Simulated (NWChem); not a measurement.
Isomers of C3H2N2O, each optimised at PBE0/def2-SVP with NWChem, gas phase unless a solvent is named. Flexible species stand in one conformer each, which need not be the lowest.  Relative energies count from the lowest isomer at each level and are electronic, without zero-point energy, on those geometries.

A: N#C/N=C/C=O
B: O=C1N=CC=N1
C: O=C1N=CN=C1
D: N#C/C=N/C=O

Which isomer is lowest, and do the levels agree? Levels: PBE0/def2-SVP; B3LYP/def2-TZVP; Hartree-Fock/def2-TZVP; M06-2X/def2-TZVP.

All put B lowest.
```json
[
 {"quantity": "relative energy, PBE0/def2-SVP (kcal/mol)", "A": "15.8", "B": "0.0", "C": "3.1", "D": "10.2"},
 {"quantity": "relative energy, B3LYP/def2-TZVP (kcal/mol)", "A": "7.2", "B": "0.0", "C": "2.4", "D": "1.6"},
 {"quantity": "relative energy, Hartree-Fock/def2-TZVP (kcal/mol)", "A": "9.0", "B": "0.0", "C": "1.5", "D": "2.3"},
 {"quantity": "relative energy, M06-2X/def2-TZVP (kcal/mol)", "A": "10.9", "B": "0.0", "C": "2.4", "D": "4.7"}
]
```
